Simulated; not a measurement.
**Nudged elastic band run: C$_{2}$H$_{4}$BNO**

input.yaml

```yaml
crystal:
  periodic: [false, false, false]
  atoms:
    - { symbol: B, position_ang: [0.428206, 1.021544, 1.193104] }
    - { symbol: C, position_ang: [-0.239528, 0.242169, 0.023186] }
    - { symbol: O, position_ang: [0.525619, -0.92509, -0.390239] }
    - { symbol: C, position_ang: [0.046295, -1.624995, -1.357965] }
    - { symbol: "N", position_ang: [-0.361423, -2.277978, -2.230978] }
    - { symbol: H, position_ang: [-0.145679, 2.001699, 1.594232] }
    - { symbol: H, position_ang: [1.469812, 0.671262, 1.680097] }
    - { symbol: H, position_ang: [-1.260509, -0.073172, 0.315995] }
    - { symbol: H, position_ang: [-0.374293, 0.918261, -0.844532] }
basis:
  gaussian: { orbitals: def2-SVP }
hamiltonian:
  xc: b3lyp
neb:
  order_check: false
  images: 7
  f_tol: 0.05
  max_iterations: 60
  final_atoms:
    - { symbol: B, position_ang: [0.63402879, 0.36580682, 1.31158235] }
    - { symbol: C, position_ang: [-0.35859993, 1.18579687, 0.78669867] }
    - { symbol: O, position_ang: [-0.36922403, -0.40723995, -1.72536882] }
    - { symbol: C, position_ang: [0.07800165, -1.568672, -1.3983551] }
    - { symbol: "N", position_ang: [0.48472992, -2.61881303, -1.10232594] }
    - { symbol: H, position_ang: [-0.13203464, 2.1726, 0.36401499] }
    - { symbol: H, position_ang: [1.48785412, -0.33794181, 1.73124965] }
    - { symbol: H, position_ang: [-0.31077992, 0.18567447, -0.91851043] }
    - { symbol: H, position_ang: [-1.42547596, 0.97648863, 0.93391464] }
  initial_path:
    images:
      - { positions_ang: [[0.428206, 1.021544, 1.193104], [-0.239528, 0.242169, 0.023186], [0.525619, -0.92509, -0.390239], [0.046295, -1.624995, -1.357965], [-0.361423, -2.277978, -2.230978], [-0.145679, 2.001699, 1.594232], [1.469812, 0.671262, 1.680097], [-1.260509, -0.073172, 0.315995], [-0.374293, 0.918261, -0.844532]] }
      - { positions_ang: [[0.40159121, 1.03007825, 1.19043531], [-0.26841579, 0.28640701, -0.01309552], [0.45288713, -0.90215346, -0.38227495], [0.02534047, -1.62696115, -1.36386936], [-0.37758737, -2.28562423, -2.24725985], [-0.13284313, 2.04759139, 1.57284281], [1.39319079, 0.64396559, 1.70546024], [-1.07793306, -0.20288133, 0.39356897], [-0.32773024, 0.96327794, -0.87290765]] }
      - { positions_ang: [[0.37497643, 1.03861249, 1.18776663], [-0.29730359, 0.33064502, -0.04937705], [0.38015526, -0.87921692, -0.3743109], [0.00438593, -1.62892731, -1.36977372], [-0.39375173, -2.29327047, -2.2635417], [-0.12000727, 2.09348378, 1.55145363], [1.31656958, 0.61666918, 1.73082348], [-0.89535713, -0.33259066, 0.47114294], [-0.28116748, 1.00829488, -0.9012833]] }
      - { positions_ang: [[0.34836164, 1.04714674, 1.18509794], [-0.32619138, 0.37488303, -0.08565857], [0.30742339, -0.85628038, -0.36634685], [-0.0165686, -1.63089346, -1.37567808], [-0.4099161, -2.3009167, -2.27982355], [-0.1071714, 2.13937617, 1.53006444], [1.23994837, 0.58937277, 1.75618672], [-0.71278119, -0.46229999, 0.54871691], [-0.23460473, 1.05331183, -0.92965896]] }
      - { positions_ang: [[0.32174686, 1.05568099, 1.18242926], [-0.35507917, 0.41912104, -0.12194009], [0.23469152, -0.83334384, -0.3583828], [-0.03752314, -1.63285962, -1.38158243], [-0.42608047, -2.30856293, -2.2961054], [-0.09433553, 2.18526856, 1.50867526], [1.16332716, 0.56207636, 1.78154995], [-0.53020526, -0.59200932, 0.62629087], [-0.18804197, 1.09832877, -0.95803461]] }
      - { positions_ang: [[0.39981734, 0.88321245, 1.21471753], [-0.35595936, 0.61078999, 0.1052196], [0.08371263, -0.72681787, -0.70012931], [-0.00864194, -1.61681271, -1.3857756], [-0.19837787, -2.38612545, -1.99766053], [-0.10376031, 2.18210142, 1.22251019], [1.2444589, 0.33707182, 1.76897488], [-0.47534892, -0.39758837, 0.24009055], [-0.49740047, 1.06786873, -0.4850473]] }
      - { positions_ang: [[0.47788783, 0.7107439, 1.2470058], [-0.35683955, 0.80245895, 0.33237929], [-0.06726626, -0.62029189, -1.04187581], [0.02023926, -1.60076581, -1.38996877], [0.02932472, -2.46368798, -1.69921567], [-0.11318509, 2.17893428, 0.93634512], [1.32559064, 0.11206728, 1.7563998], [-0.42049259, -0.20316743, -0.14610978], [-0.80675896, 1.0374087, -0.01205998]] }
      - { positions_ang: [[0.55595831, 0.53827536, 1.27929408], [-0.35771974, 0.99412791, 0.55953898], [-0.21824514, -0.51376592, -1.38362232], [0.04912046, -1.5847189, -1.39416193], [0.25702732, -2.5412505, -1.4007708], [-0.12260987, 2.17576714, 0.65018005], [1.40672238, -0.11293727, 1.74382473], [-0.36563625, -0.00874648, -0.53231011], [-1.11611746, 1.00694866, 0.46092733]] }
      - { positions_ang: [[0.63402879, 0.36580682, 1.31158235], [-0.35859993, 1.18579687, 0.78669867], [-0.36922403, -0.40723995, -1.72536882], [0.07800165, -1.568672, -1.3983551], [0.48472992, -2.61881303, -1.10232594], [-0.13203464, 2.1726, 0.36401499], [1.48785412, -0.33794181, 1.73124965], [-0.31077992, 0.18567447, -0.91851043], [-1.42547596, 0.97648863, 0.93391464]] }
```

Launched with:

```bash
$ dft run input.yaml --threads 2 --pin off --max-ram 3072MiB --backend cpu --events-out ev --progress --plain --runs-dir out
```

Output, in part (warnings, iteration lines):

```
NEB end point (image 0): max|allowed force component| = 1.106e-2 eV/Å (the criterion of neb.relax_end_points is 1.000e-2)
NEB end point (image 8): max|allowed force component| = 6.217e-3 eV/Å (the criterion of neb.relax_end_points is 1.000e-2)
NEB iter   1: max|band force component| = 6.605e1 eV/Å  barrier→ = 27.3870 eV  barrier← = 26.5186 eV  Δτ_max = 0.2000 Å  (249 SCF iters)
NEB iter   2: max|band force component| = 1.788e1 eV/Å  barrier→ = 9.0157 eV  barrier← = 8.1474 eV  Δτ_max = 0.2000 Å  (240 SCF iters)
NEB iter   3: max|band force component| = 9.147e0 eV/Å  barrier→ = 4.7365 eV  barrier← = 3.8682 eV  Δτ_max = 0.2000 Å  (239 SCF iters)
NEB iter   4: max|band force component| = 4.701e0 eV/Å  barrier→ = 3.8388 eV  barrier← = 2.9705 eV  Δτ_max = 0.1934 Å  (239 SCF iters)
NEB iter   5: max|band force component| = 3.557e0 eV/Å  barrier→ = 3.6612 eV  barrier← = 2.7928 eV  Δτ_max = 0.1864 Å  (234 SCF iters)
NEB iter   6: max|band force component| = 2.521e0 eV/Å  barrier→ = 3.5233 eV  barrier← = 2.6549 eV  Δτ_max = 0.2000 Å  (224 SCF iters)
NEB iter   7: max|band force component| = 2.956e0 eV/Å  barrier→ = 3.3222 eV  barrier← = 2.4538 eV  Δτ_max = 0.1992 Å  (220 SCF iters)
NEB iter   8: max|band force component| = 3.834e0 eV/Å  barrier→ = 3.0497 eV  barrier← = 2.1814 eV  Δτ_max = 0.1013 Å  (226 SCF iters)
NEB iter   9: max|band force component| = 3.657e0 eV/Å  barrier→ = 2.9515 eV  barrier← = 2.0832 eV  Δτ_max = 0.1004 Å  (221 SCF iters)
NEB iter  10: max|band force component| = 2.679e0 eV/Å  barrier→ = 2.6929 eV  barrier← = 1.8246 eV  Δτ_max = 0.0987 Å  (225 SCF iters)
NEB iter  11: max|band force component| = 1.511e0 eV/Å  barrier→ = 2.7542 eV  barrier← = 1.8858 eV  Δτ_max = 0.1006 Å  (222 SCF iters)
NEB iter  12: max|band force component| = 9.740e-1 eV/Å  barrier→ = 2.8454 eV  barrier← = 1.9770 eV  Δτ_max = 0.1005 Å  (225 SCF iters)
NEB iter  13: max|band force component| = 7.282e-1 eV/Å  barrier→ = 2.8822 eV  barrier← = 2.0138 eV  Δτ_max = 0.1030 Å  (226 SCF iters)
NEB iter  14: max|band force component| = 8.396e-1 eV/Å  barrier→ = 2.8718 eV  barrier← = 2.0035 eV  Δτ_max = 0.0501 Å  (226 SCF iters)
NEB iter  15: max|band force component| = 4.605e-1 eV/Å  barrier→ = 2.8451 eV  barrier← = 1.9767 eV  CI = image 4  Δτ_max = 0.0494 Å  (228 SCF iters)
NEB iter  16: max|band force component| = 4.571e-1 eV/Å  barrier→ = 2.8363 eV  barrier← = 1.9680 eV  CI = image 4  Δτ_max = 0.0497 Å  (220 SCF iters)
NEB iter  17: max|band force component| = 4.537e-1 eV/Å  barrier→ = 2.8184 eV  barrier← = 1.9501 eV  CI = image 4  Δτ_max = 0.0496 Å  (223 SCF iters)
NEB iter  18: max|band force component| = 7.845e-1 eV/Å  barrier→ = 2.8040 eV  barrier← = 1.9357 eV  CI = image 4  Δτ_max = 0.0248 Å  (225 SCF iters)
NEB iter  19: max|band force component| = 3.743e-1 eV/Å  barrier→ = 2.7974 eV  barrier← = 1.9291 eV  CI = image 4  Δτ_max = 0.0496 Å  (217 SCF iters)
NEB iter  20: max|band force component| = 3.357e-1 eV/Å  barrier→ = 2.7854 eV  barrier← = 1.9171 eV  CI = image 4  Δτ_max = 0.0496 Å  (225 SCF iters)
NEB iter  21: max|band force component| = 3.091e-1 eV/Å  barrier→ = 2.7743 eV  barrier← = 1.9060 eV  CI = image 4  Δτ_max = 0.0497 Å  (220 SCF iters)
NEB iter  22: max|band force component| = 2.952e-1 eV/Å  barrier→ = 2.7639 eV  barrier← = 1.8956 eV  CI = image 4  Δτ_max = 0.0249 Å  (222 SCF iters)
NEB iter  23: max|band force component| = 2.900e-1 eV/Å  barrier→ = 2.7589 eV  barrier← = 1.8906 eV  CI = image 4  Δτ_max = 0.0124 Å  (215 SCF iters)
NEB iter  24: max|band force component| = 2.876e-1 eV/Å  barrier→ = 2.7565 eV  barrier← = 1.8882 eV  CI = image 4  Δτ_max = 0.0248 Å  (209 SCF iters)
NEB iter  25: max|band force component| = 2.831e-1 eV/Å  barrier→ = 2.7517 eV  barrier← = 1.8834 eV  CI = image 4  Δτ_max = 0.0248 Å  (218 SCF iters)
NEB iter  26: max|band force component| = 2.791e-1 eV/Å  barrier→ = 2.7469 eV  barrier← = 1.8785 eV  CI = image 4  Δτ_max = 0.0248 Å  (216 SCF iters)
NEB iter  27: max|band force component| = 2.756e-1 eV/Å  barrier→ = 2.7421 eV  barrier← = 1.8737 eV  CI = image 4  Δτ_max = 0.0498 Å  (218 SCF iters)
NEB iter  28: max|band force component| = 2.698e-1 eV/Å  barrier→ = 2.7325 eV  barrier← = 1.8642 eV  CI = image 4  Δτ_max = 0.0994 Å  (223 SCF iters)
NEB iter  29: max|band force component| = 2.640e-1 eV/Å  barrier→ = 2.7130 eV  barrier← = 1.8446 eV  CI = image 4  Δτ_max = 0.1989 Å  (228 SCF iters)
NEB iter  30: max|band force component| = 3.460e-1 eV/Å  barrier→ = 2.6706 eV  barrier← = 1.8023 eV  CI = image 4  Δτ_max = 0.0990 Å  (222 SCF iters)
NEB iter  31: max|band force component| = 1.368e0 eV/Å  barrier→ = 2.6469 eV  barrier← = 1.7786 eV  CI = image 4  Δτ_max = 0.0497 Å  (226 SCF iters)
NEB iter  32: max|band force component| = 4.695e-1 eV/Å  barrier→ = 2.6342 eV  barrier← = 1.7659 eV  CI = image 4  Δτ_max = 0.0989 Å  (229 SCF iters)
NEB iter  33: max|band force component| = 4.063e-1 eV/Å  barrier→ = 2.6062 eV  barrier← = 1.7378 eV  CI = image 4  Δτ_max = 0.0496 Å  (226 SCF iters)
NEB iter  34: max|band force component| = 4.581e-1 eV/Å  barrier→ = 2.5904 eV  barrier← = 1.7221 eV  CI = image 4  Δτ_max = 0.0989 Å  (220 SCF iters)
NEB iter  35: max|band force component| = 5.843e-1 eV/Å  barrier→ = 2.5546 eV  barrier← = 1.6863 eV  CI = image 4  Δτ_max = 0.1974 Å  (223 SCF iters)
NEB iter  36: max|band force component| = 9.432e-1 eV/Å  barrier→ = 2.4660 eV  barrier← = 1.5977 eV  CI = image 4  Δτ_max = 0.1990 Å  (226 SCF iters)
NEB iter  37: max|band force component| = 1.408e0 eV/Å  barrier→ = 2.3304 eV  barrier← = 1.4620 eV  CI = image 4  Δτ_max = 0.1989 Å  (222 SCF iters)
NEB iter  38: max|band force component| = 1.697e0 eV/Å  barrier→ = 2.0955 eV  barrier← = 1.2272 eV  CI = image 4  Δτ_max = 0.2000 Å  (228 SCF iters)
NEB iter  39: max|band force component| = 2.716e0 eV/Å  barrier→ = 1.6726 eV  barrier← = 0.8042 eV  CI = image 4  Δτ_max = 0.2000 Å  (225 SCF iters)
NEB iter  40: max|band force component| = 4.651e0 eV/Å  barrier→ = 1.7354 eV  barrier← = 0.8670 eV  CI = image 4  Δτ_max = 0.1024 Å  (232 SCF iters)
NEB iter  41: max|band force component| = 4.109e0 eV/Å  barrier→ = 1.4181 eV  barrier← = 0.5497 eV  CI = image 4  Δτ_max = 0.2000 Å  (226 SCF iters)
NEB iter  42: max|band force component| = 5.024e0 eV/Å  barrier→ = 1.2015 eV  barrier← = 0.3331 eV  CI = image 7  Δτ_max = 0.2000 Å  (231 SCF iters)
NEB iter  43: max|band force component| = 4.442e0 eV/Å  barrier→ = 1.2520 eV  barrier← = 0.3837 eV  CI = image 7  Δτ_max = 0.1009 Å  (221 SCF iters)
NEB iter  44: max|band force component| = 1.143e0 eV/Å  barrier→ = 1.2426 eV  barrier← = 0.3743 eV  CI = image 7  Δτ_max = 0.2000 Å  (213 SCF iters)
NEB iter  45: max|band force component| = 2.417e0 eV/Å  barrier→ = 1.3383 eV  barrier← = 0.4699 eV  CI = image 3  Δτ_max = 0.1022 Å  (231 SCF iters)
NEB iter  46: max|band force component| = 2.095e0 eV/Å  barrier→ = 1.3259 eV  barrier← = 0.4576 eV  CI = image 3  Δτ_max = 0.1004 Å  (222 SCF iters)
NEB iter  47: max|band force component| = 1.714e0 eV/Å  barrier→ = 1.4170 eV  barrier← = 0.5486 eV  CI = image 7  Δτ_max = 0.0505 Å  (212 SCF iters)
NEB iter  48: max|band force component| = 1.490e0 eV/Å  barrier→ = 1.3459 eV  barrier← = 0.4776 eV  CI = image 3  Δτ_max = 0.1009 Å  (222 SCF iters)
NEB iter  49: max|band force component| = 1.727e0 eV/Å  barrier→ = 1.2773 eV  barrier← = 0.4090 eV  CI = image 7  Δτ_max = 0.1007 Å  (220 SCF iters)
NEB iter  50: max|band force component| = 2.101e0 eV/Å  barrier→ = 1.3876 eV  barrier← = 0.5193 eV  CI = image 3  Δτ_max = 0.1005 Å  (224 SCF iters)
NEB iter  51: max|band force component| = 1.783e0 eV/Å  barrier→ = 1.3064 eV  barrier← = 0.4380 eV  CI = image 7  Δτ_max = 0.1983 Å  (223 SCF iters)
NEB iter  52: max|band force component| = 2.957e0 eV/Å  barrier→ = 1.3782 eV  barrier← = 0.5099 eV  CI = image 3  Δτ_max = 0.1006 Å  (231 SCF iters)
NEB iter  53: max|band force component| = 2.359e0 eV/Å  barrier→ = 1.3791 eV  barrier← = 0.5107 eV  CI = image 7  Δτ_max = 0.0501 Å  (225 SCF iters)
NEB iter  54: max|band force component| = 2.685e0 eV/Å  barrier→ = 1.3054 eV  barrier← = 0.4370 eV  CI = image 7  Δτ_max = 0.0994 Å  (225 SCF iters)
NEB iter  55: max|band force component| = 3.125e0 eV/Å  barrier→ = 1.2733 eV  barrier← = 0.4050 eV  CI = image 7  Δτ_max = 0.1972 Å  (226 SCF iters)
NEB iter  56: max|band force component| = 3.711e0 eV/Å  barrier→ = 1.2700 eV  barrier← = 0.4016 eV  CI = image 7  Δτ_max = 0.1994 Å  (230 SCF iters)
NEB iter  57: max|band force component| = 3.278e0 eV/Å  barrier→ = 1.2644 eV  barrier← = 0.3960 eV  CI = image 7  Δτ_max = 0.2000 Å  (223 SCF iters)
NEB iter  58: max|band force component| = 2.635e0 eV/Å  barrier→ = 1.2713 eV  barrier← = 0.4030 eV  CI = image 7  Δτ_max = 0.2000 Å  (222 SCF iters)
NEB iter  59: max|band force component| = 2.564e0 eV/Å  barrier→ = 1.2650 eV  barrier← = 0.3966 eV  CI = image 7  Δτ_max = 0.1005 Å  (220 SCF iters)
NEB iter  60: max|band force component| = 1.152e0 eV/Å  barrier→ = 1.2669 eV  barrier← = 0.3986 eV  CI = image 7  Δτ_max = 0.2000 Å  (206 SCF iters)
Error: NEB band did not converge after 60 iterations: max|band force component| = 1.15e0 eV/Å (threshold 5.0e-2); raise `neb.max_iterations` in a new run, which can start from the last band evaluated (`neb.initial_path`, with `crystal.atoms` and `neb.final_atoms` set to its first and last images), …
```

The run ended unconverged. The band didn't meet its force threshold, so its energies are provisional: the largest band force was still 1.15 eV/Å, and over the last iterations the top stayed at 1.27 eV. Neighbouring images lie up to 2.4 Å apart, so the band is torn or far too coarse. Inner images lie below an end point, which means an intermediate or an end that isn't the lowest structure nearby. The orbitals stay closed-shell, which can raise the energy where a bond breaks towards radicals; this wasn't checked here.

Final band (atoms are numbered from 1 in the order of the input):

```json
{"image": "0", "path coordinate (Å)": "0.00", "energy (kcal/mol)": "0.0", "B1–H6 (Å)": "1.20", "C2–O3 (Å)": "1.46", "C2–H8 (Å)": "1.11"}
{"image": "1", "path coordinate (Å)": "2.02", "energy (kcal/mol)": "0.9", "B1–H6 (Å)": "1.21", "C2–O3 (Å)": "1.46", "C2–H8 (Å)": "1.11"}
{"image": "2", "path coordinate (Å)": "4.03", "energy (kcal/mol)": "7.1", "B1–H6 (Å)": "1.20", "C2–O3 (Å)": "1.47", "C2–H8 (Å)": "1.10"}
{"image": "3", "path coordinate (Å)": "6.05", "energy (kcal/mol)": "-46.3", "B1–H6 (Å)": "1.74", "C2–O3 (Å)": "2.95", "C2–H8 (Å)": "1.11"}
{"image": "4", "path coordinate (Å)": "8.09", "energy (kcal/mol)": "-69.3", "B1–H6 (Å)": "2.23", "C2–O3 (Å)": "3.72", "C2–H8 (Å)": "1.14"}
{"image": "5", "path coordinate (Å)": "10.14", "energy (kcal/mol)": "16.0", "B1–H6 (Å)": "2.32", "C2–O3 (Å)": "3.21", "C2–H8 (Å)": "2.93"}
{"image": "6", "path coordinate (Å)": "12.56", "energy (kcal/mol)": "20.4", "B1–H6 (Å)": "2.16", "C2–O3 (Å)": "2.95", "C2–H8 (Å)": "1.97"}
{"image": "7", "path coordinate (Å)": "14.97", "energy (kcal/mol)": "29.2", "B1–H6 (Å)": "2.07", "C2–O3 (Å)": "3.41", "C2–H8 (Å)": "2.46"}
{"image": "8", "path coordinate (Å)": "16.96", "energy (kcal/mol)": "20.0", "B1–H6 (Å)": "2.18", "C2–O3 (Å)": "2.97", "C2–H8 (Å)": "1.98"}
```

The run took 9 min on 2 threads of Intel(R) Xeon(R) Platinum 8488C (Sapphire Rapids) (shared host), peak memory 0.19 GiB.
